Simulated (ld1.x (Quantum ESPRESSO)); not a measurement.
**Scattering properties, PAW potential for Pm**

```
Element                 : Pm
Generator               : ld1.x (Quantum ESPRESSO) 7.5
Type                    : PAW
Functional              : LDA (PZ)
Relativity              : fully relativistic
Frozen core             : [Kr] 4d10
Valence charge          : 15
Reference configuration : 4f4 5s2 5p6 5d1 6s2 6p0
Partial waves           : 5s (bound): rcut 2.00, rcutus 2.20 bohr; 6s (bound): rcut 2.00, rcutus 2.20 bohr; 5p (bound): rcut 2.50, rcutus 3.05 bohr; 6p (bound, empty): rcut 2.50, rcutus 3.05 bohr; 5d (bound): rcut 2.80, rcutus 3.55 bohr; 5d channel at 1.05 Ry: rcut 2.80, rcutus 3.55 bohr; 4f (bound): rcut 1.30, rcutus 1.65 bohr; 4f channel at 0.2 Ry: rcut 1.30, rcutus 1.65 bohr
Local potential         : all-electron potential smoothed inside 3.35 bohr (lloc = -2)
Core correction         : Bessel-smoothed model core inside 0.75 bohr
Augmentation charge     : BESSEL, radius 0.90 bohr
```

Open shells are filled in proportion to 2j + 1 (rel_dist='average').

The phase is arctan(r·u′/u) with u = r·R(r), unwrapped; energies in Ry, scanned from -5 to 5 Ry. A pole is an energy at which the radial function vanishes at the test radius. The pseudo phase is shifted by a multiple of π to meet the all-electron one at the reference energy, and phase errors are pseudo minus all-electron; the curves can meet again beyond the range given. Levels narrower than the energy grid can be missing from the lists of poles.

For each channel, where are the poles, and over which energies does the pseudopotential scatter like the atom?

```json
{"channel": "p1/2", "radius (bohr)": "3.84", "reference energy (Ry)": "-0.11", "poles, all-electron": "-2.03, 1.35", "poles, pseudo": "-2.03, 1.35", "unbroken range about the reference energy with phases within 0.05 rad": "below 3.0", "phase error 1 Ry above the reference energy (rad)": "-0.001"}
{"channel": "p3/2", "radius (bohr)": "3.84", "reference energy (Ry)": "-0.10", "poles, all-electron": "-1.76, 1.53", "poles, pseudo": "-1.76, 1.52", "unbroken range about the reference energy with phases within 0.05 rad": "below 3.0", "phase error 1 Ry above the reference energy (rad)": "-0.001"}
{"channel": "d3/2", "radius (bohr)": "3.84", "reference energy (Ry)": "-0.23", "poles, all-electron": "0.02, 2.94", "poles, pseudo": "0.02, 3.15", "unbroken range about the reference energy with phases within 0.05 rad": "below 3.8", "phase error 1 Ry above the reference energy (rad)": "+0.001"}
{"channel": "d5/2", "radius (bohr)": "3.84", "reference energy (Ry)": "-0.21", "poles, all-electron": "0.05, 2.99", "poles, pseudo": "0.05, 3.20", "unbroken range about the reference energy with phases within 0.05 rad": "below 3.9", "phase error 1 Ry above the reference energy (rad)": "+0.001"}
```

The ghost test of this file was not conclusive.

Phases in the d5/2 channel:

```json
{"E (Ry)": "-5.00", "all-electron": "1.453", "pseudo": "1.453"}
{"E (Ry)": "-4.48", "all-electron": "1.446", "pseudo": "1.446"}
{"E (Ry)": "-3.96", "all-electron": "1.438", "pseudo": "1.438"}
{"E (Ry)": "-3.44", "all-electron": "1.427", "pseudo": "1.428"}
{"E (Ry)": "-2.92", "all-electron": "1.415", "pseudo": "1.415"}
{"E (Ry)": "-2.40", "all-electron": "1.397", "pseudo": "1.398"}
{"E (Ry)": "-1.88", "all-electron": "1.372", "pseudo": "1.373"}
{"E (Ry)": "-1.36", "all-electron": "1.329", "pseudo": "1.331"}
{"E (Ry)": "-0.84", "all-electron": "1.230", "pseudo": "1.232"}
{"E (Ry)": "-0.32", "all-electron": "0.119", "pseudo": "0.121"}
{"E (Ry)": "0.20", "all-electron": "-1.668", "pseudo": "-1.667"}
{"E (Ry)": "0.72", "all-electron": "-1.920", "pseudo": "-1.919"}
{"E (Ry)": "1.24", "all-electron": "-2.901", "pseudo": "-2.897"}
{"E (Ry)": "1.76", "all-electron": "-4.366", "pseudo": "-4.354"}
{"E (Ry)": "2.28", "all-electron": "-4.598", "pseudo": "-4.585"}
{"E (Ry)": "2.80", "all-electron": "-4.688", "pseudo": "-4.671"}
{"E (Ry)": "3.32", "all-electron": "-4.749", "pseudo": "-4.723"}
{"E (Ry)": "3.84", "all-electron": "-4.811", "pseudo": "-4.765"}
{"E (Ry)": "4.36", "all-electron": "-4.909", "pseudo": "-4.809"}
{"E (Ry)": "4.88", "all-electron": "-5.240", "pseudo": "-4.867"}
```

Run time: the run behind this needed 2.8 s (wall time) on one thread (processor not recorded).
